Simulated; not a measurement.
A structure relaxed at PBE-D4/def2-SVP, charge 0, singlet:

```csv
atom,x (Å),y (Å),z (Å)
In1,-0.700,-0.515,-1.430
C2,-1.793,0.607,-2.925
H3,-2.087,1.574,-2.478
H4,-2.693,0.052,-3.252
H5,-1.147,0.787,-3.806
C6,0.144,-2.494,-1.103
H7,-0.073,-3.168,-1.952
H8,-0.288,-2.917,-0.174
H9,1.240,-2.402,-0.972
O10,-0.425,0.725,0.180
C11,0.354,0.370,1.305
C12,-0.208,1.098,2.530
C13,1.830,0.717,1.068
H14,0.298,-0.733,1.511
H15,-0.159,2.195,2.370
H16,0.357,0.850,3.452
H17,-1.271,0.826,2.683
H18,2.230,0.151,0.200
H19,1.932,1.799,0.844
H20,2.461,0.479,1.950
```

Problem. Give its formula, name or SMILES.

Solution. InMe2(OiPr) (C₅H₁₃InO).

Problem. Summarise the bond lengths by kind (pairs closer than 1.2 times the sum of covalent radii, bridged metal pairs left out).

Solution. 2 × C–In 2.17 to 2.18 Å; 2 × C–C 1.53 Å; 1 × C–O 1.41 Å; 1 × In–O 2.05 Å; 13 × C–H 1.11 to 1.12 Å.

In the def2 sets In takes a core potential; there is no spin–orbit coupling.

Time and hardware: the PBE-D4/def2-SVP relaxation behind this (20 atoms in its input) took 14 s on 4 threads of Arm Neoverse V2. Command: `dft run in.yaml --threads 4 --pin off --events-out ev --progress --plain --max-ram 4787MiB`. The host was shared with other jobs. The program was a development build.
